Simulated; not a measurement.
Values are calculated unless marked as measured or tabulated.
All-electron atom: the neptunium ion Np+ in [Rn] 5f2 6d3 7s1 (not the ground configuration).

Level of theory: Dirac Kohn-Sham, PBE, spin-unpolarised, spherical densities, point nucleus; open shells fill j = l - 1/2 first (a radial shooting solver on a logarithmic mesh with Libxc functionals).

Energy parts (eV):
| part | energy |
|---|---|
| total | -785835.48 |
| kinetic | 970480.76 |
| electron-nucleus | -2034138.54 |
| Hartree | 291093.98 |
| exchange-correlation | -13271.68 |

Orbitals (lengths in bohr, moments of r in powers of bohr):
| orbital | occ. | eigenvalue (eV) | <r^4> | <1/r> | small-component weight |
|---|---|---|---|---|---|
| 1s1/2 | 2 | -118953.8 | 1.843e-07 | 125.5 | 1.31e-01 |
| 2s1/2 | 2 | -22319.15 | 0.00002489 | 31.79 | 3.09e-02 |
| 2p1/2 | 2 | -21522.51 | 0.00001422 | 31.65 | 3.10e-02 |
| 2p3/2 | 4 | -17480.49 | 0.00002735 | 23.07 | 2.61e-02 |
| 3s1/2 | 2 | -5666.704 | 0.0008853 | 11.54 | 1.06e-02 |
| 3p1/2 | 2 | -5306.070 | 0.0007505 | 11.43 | 1.06e-02 |
| 3p3/2 | 4 | -4372.024 | 0.001209 | 9.158 | 9.13e-03 |
| 3d3/2 | 4 | -3806.244 | 0.0007629 | 9.061 | 9.02e-03 |
| 3d5/2 | 6 | -3618.037 | 0.0008738 | 8.609 | 8.66e-03 |
| 4s1/2 | 2 | -1465.956 | 0.01788 | 4.946 | 3.87e-03 |
| 4p1/2 | 2 | -1303.235 | 0.01818 | 4.829 | 3.77e-03 |
| 4p3/2 | 4 | -1058.334 | 0.02800 | 4.050 | 3.21e-03 |
| 4d3/2 | 4 | -800.8095 | 0.02921 | 3.870 | 3.00e-03 |
| 4d5/2 | 6 | -755.9532 | 0.03290 | 3.712 | 2.86e-03 |
| 4f5/2 | 6 | -417.4658 | 0.03444 | 3.449 | 2.52e-03 |
| 4f7/2 | 8 | -405.6630 | 0.03648 | 3.390 | 2.47e-03 |
| 5s1/2 | 2 | -340.1349 | 0.3173 | 2.202 | 1.26e-03 |
| 5p1/2 | 2 | -276.4720 | 0.3791 | 2.089 | 1.16e-03 |
| 5p3/2 | 4 | -217.5064 | 0.5854 | 1.802 | 9.72e-04 |
| 5d3/2 | 4 | -124.3044 | 0.9649 | 1.585 | 7.82e-04 |
| 5d5/2 | 6 | -115.4391 | 1.096 | 1.526 | 7.40e-04 |
| 5f5/2 | 2 | -17.2556 | 7.361 | 1.042 | 3.72e-04 |
| 5f7/2 | 0 | -16.1280 | 8.194 | 1.019 | 3.57e-04 |
| 6s1/2 | 2 | -61.4008 | 7.005 | 0.9500 | 3.24e-04 |
| 6p1/2 | 2 | -42.1994 | 10.97 | 0.8483 | 2.64e-04 |
| 6p3/2 | 4 | -31.6782 | 18.77 | 0.7273 | 2.04e-04 |
| 6d3/2 | 3 | -10.1923 | 98.72 | 0.4992 | 9.67e-05 |
| 6d5/2 | 0 | -9.3803 | 120.1 | 0.4747 | 8.76e-05 |
| 7s1/2 | 1 | -10.3434 | 280.2 | 0.3598 | 5.27e-05 |

The highest occupied level is 6d3/2 at -10.192 eV. The configuration is held as typed, so some empty levels lie below it. The density falls to 0.001 e/bohr^3 at r = 4.76 bohr. Summed over all electrons, <r^2> = 82.47 bohr^2, which gives a Langevin (diamagnetic) susceptibility term of -65.3 x 10^-6 cm^3/mol.

Run time: the run behind this took 0.22 s of wall time on one thread (processor not recorded).
